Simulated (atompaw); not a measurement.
Building the PAW (atompaw) potential for Mo (PBE, scalar-relativistic).

* Element: Mo (Z = 42)
* Generator: atompaw 4.2.0.5
* Type: PAW
* Functional: PBE
* Relativity: scalar-relativistic
* Frozen core: [Ar] 3d10 4s2
* Valence charge: 12
* Reference configuration: 4p6 4d5 5s0.5 5p0.5
* Partial waves: 5s (bound); 5s channel at 0.05 Ry; 4p (bound); 5p (bound); 4d (bound); 4d channel at 0.25 Ry
* Local potential: ultrasoft scheme with l = 3 at 0 Ry, radius 2.10 bohr
* Core correction: smooth core density matched at 1.95 bohr
* Augmentation charge: sinc compensation charge, radius 2.80 bohr; PAW radius 3.00 bohr; waves and projectors: bloechl

All-electron outer shells of the reference configuration (PBE, scalar-relativistic, ld1.x):

```json
{"shell": "3d", "level (eV)": "-221.66", "outermost node (bohr)": "–", "outermost maximum (bohr)": "0.32"}
{"shell": "4s", "level (eV)": "-65.05", "outermost node (bohr)": "0.51", "outermost maximum (bohr)": "0.99"}
{"shell": "4p", "level (eV)": "-39.20", "outermost node (bohr)": "0.52", "outermost maximum (bohr)": "1.08"}
{"shell": "5s", "level (eV)": "-4.56", "outermost node (bohr)": "1.34", "outermost maximum (bohr)": "2.93"}
{"shell": "4d", "level (eV)": "-4.42", "outermost node (bohr)": "0.53", "outermost maximum (bohr)": "1.38"}
{"shell": "5p", "level (eV)": "-1.42", "outermost node (bohr)": "1.54", "outermost maximum (bohr)": "4.05"}
```

**Question.** Is a potential produced?

**Answer.** No. atompaw 4.2.0.5 stopped with "atompaw: The overlap operator has at least one negative eigenvalue!": the overlap operator built from these waves and projectors is not positive definite.

The atompaw run behind this lasted 11 s of wall time on one thread (processor not recorded).
